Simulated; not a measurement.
Relaxation of a periodic cell of 17 atoms, Si$_{16}$F (host Si, host structure diamond, interstitial F), to a largest force component of 0.08 eV/Å in at most 25 steps.

These are results of an electronic-structure code, DFT LDA, scalar-relativistic, plane waves, PAW, not measurements. Settings: accuracy low, PAW set soft_1, cutoff 420 eV, k mesh 2x2x2, fermi-dirac smearing 0.05 eV, spin collinear.

```xyz
17
Lattice="0.0000 5.4300 5.4300 5.4300 0.0000 5.4300 5.4300 5.4300 0.0000" Properties=species:S:1:pos:R:3
Si 0.000 0.000 0.000
Si 1.357 1.357 1.357
Si 2.715 2.715 0.000
Si 4.072 4.072 1.357
Si 2.715 0.000 2.715
Si 4.072 1.357 4.072
Si 5.430 2.715 2.715
Si 6.787 4.072 4.072
Si 0.000 2.715 2.715
Si 1.357 4.072 4.072
Si 2.715 5.430 2.715
Si 4.072 6.787 4.072
Si 2.715 2.715 5.430
Si 4.072 4.072 6.787
Si 5.430 5.430 5.430
Si 6.787 6.787 6.787
F 4.066 4.003 4.029
```

**Question.** Where does it end, and by what steps?

**Answer.** The run converged. The force dipped under the threshold on the way, but the program's further checks kept it going. Limits of this set-up: coarse k mesh, PAW files made for another functional, a small cell, in which the defect meets its images, low accuracy level. After 7 steps the energy has fallen by 0.101 eV; Si7 moved furthest, 0.28 Å. Joined: Si7–F17 (2.29 → 1.83 Å).

```json
{"step": "0", "energy less start (eV)": "0.0000", "largest force component (eV/Å)": "0.280", "accepted": "yes"}
{"step": "1", "energy less start (eV)": "-0.0174", "largest force component (eV/Å)": "0.097", "accepted": "yes"}
{"step": "2", "energy less start (eV)": "-0.0196", "largest force component (eV/Å)": "0.044", "accepted": "yes"}
{"step": "3", "energy less start (eV)": "-0.0212", "largest force component (eV/Å)": "0.053", "accepted": "yes"}
{"step": "4", "energy less start (eV)": "-0.0384", "largest force component (eV/Å)": "0.223", "accepted": "yes"}
{"step": "5", "energy less start (eV)": "-0.0867", "largest force component (eV/Å)": "0.194", "accepted": "yes"}
{"step": "6", "energy less start (eV)": "-0.1014", "largest force component (eV/Å)": "0.028", "accepted": "yes"}
{"step": "7", "energy less start (eV)": "-0.1014", "largest force component (eV/Å)": "0.028", "accepted": "yes"}
```

```xyz
17
Lattice="0.0000 5.4300 5.4300 5.4300 0.0000 5.4300 5.4300 5.4300 0.0000" Properties=species:S:1:pos:R:3
Si 0.018 -0.032 -0.031
Si 1.368 1.341 1.346
Si 2.743 2.689 -0.031
Si 4.043 4.094 1.279
Si 2.745 -0.033 2.696
Si 4.048 1.283 4.094
Si 5.267 2.880 2.876
Si 6.863 4.096 4.100
Si 0.005 2.700 2.706
Si 1.374 4.052 4.054
Si 2.674 5.464 2.673
Si 4.086 6.762 4.055
Si 2.676 2.675 5.465
Si 4.088 4.053 6.768
Si 5.467 5.465 5.467
Si 6.694 6.880 6.878
F 4.207 3.934 3.934
```

Time of the run: 100 s on 1 thread of Arm Neoverse V2 (shared host), peak memory 0.61 GiB.
